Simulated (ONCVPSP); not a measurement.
**radon (Rn): excitation energies, all-electron against ONCV**

```
Element                 : Rn (Z = 86)
Generator               : ONCVPSP 4.0.1
Type                    : optimised norm-conserving Vanderbilt (ONCV)
Functional              : PBE
Relativity              : scalar-relativistic
Frozen core             : [Kr] 4d10 4f14
Valence charge          : 26
Reference configuration : 5s2 5p6 5d10 6s2 6p6
Partial waves           : 5s+6s: rc 1.05 bohr, ncon 3, nbas 7, qcut 9.2 1/bohr, 2 projectors; 5p+6p: rc 1.10 bohr, ncon 3, nbas 6, qcut 10.3 1/bohr, 2 projectors; 5d: rc 1.15 bohr, ncon 4, nbas 9, qcut 8.4 1/bohr, 2 projectors, debl 2.8 Ha
Local potential         : polynomial inside 1.05 bohr (lpopt 5, dvloc0 6 Ha)
Core correction         : Teter function, fcfact 5.25, rcfact 1.35
```

Energies are relative to the spin-unpolarised reference configuration 5s2 5p6 5d10 6s2 6p6; without spin polarisation the order of configurations can differ from experiment.

Q: Give the all-electron excitation energy and the error of the potential for: 5s2 5p6 5d10 6s2 6p5; 5s2 5p6 5d10 6s2 6p4; 5s2 5p6 5d10 6s2 6p3; 5s2 5p6 5d10 6s2 6p2.

A:

```json
{"valence configuration": "5s2 5p6 5d10 6s2 6p5", "charge": "+1", "ΔE all-electron (eV)": "11.750", "error AE − PS (meV)": "-4.4"}
{"valence configuration": "5s2 5p6 5d10 6s2 6p4", "charge": "+2", "ΔE all-electron (eV)": "32.133", "error AE − PS (meV)": "-13"}
{"valence configuration": "5s2 5p6 5d10 6s2 6p3", "charge": "+3", "ΔE all-electron (eV)": "61.839", "error AE − PS (meV)": "-27"}
{"valence configuration": "5s2 5p6 5d10 6s2 6p2", "charge": "+4", "ΔE all-electron (eV)": "101.427", "error AE − PS (meV)": "-47"}
```

Timing: the ONCVPSP run behind this needed 5.6 s of wall time on one thread (processor not recorded).
